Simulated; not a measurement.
Spin states of SiHF, started from a rough parent molecule geometry. Each multiplicity (1, 3) was relaxed separately, from its own PBE0/def2-TZVP geometry; that of the singlet:

```xyz
3

Si     0.0222    -0.0024     0.7009
H     -0.7315    -0.9238    -0.2773
F      0.7094     0.9263    -0.4236
```

Charge 0. Energies are electronic, without zero-point terms. Runs at multiplicity 5 are not shown (unconverged, doubtful or too high), so this orders the listed states alone. The multiplicity alone is fixed; the spatial state is the one that the search reached.

### Question
Which multiplicity is lowest with frozen-core CCSD(T)/def2-TZVP (unrestricted), and by how much?

### Answer
Singlet < triplet. The singlet lies lowest; the triplet follows 38.0 kcal/mol above it.

```json
[
 {"state": "singlet", "ΔE (kcal/mol)": "0.0", "<S²> of the reference": "0.29", "point group": "Cs", "bonding": "same bonds, bent, 97°", "Hessian": "minimum"},
 {"state": "triplet", "ΔE (kcal/mol)": "38.0", "<S²> of the reference": "2.01", "point group": "Cs", "bonding": "same bonds, bent, 114°", "Hessian": "minimum"}
]
```

- singlet: distances Si1–H2 1.530 Å, Si1–F3 1.613 Å; angles at Si1 97°.
- triplet: distances Si1–H2 1.489 Å, Si1–F3 1.608 Å; angles at Si1 114°.

singlet: <S²> of the reference determinant is 0.29 against 0.00 for a pure state.
singlet: The T1 diagnostic is 0.066, a warning sign for a single-reference method.
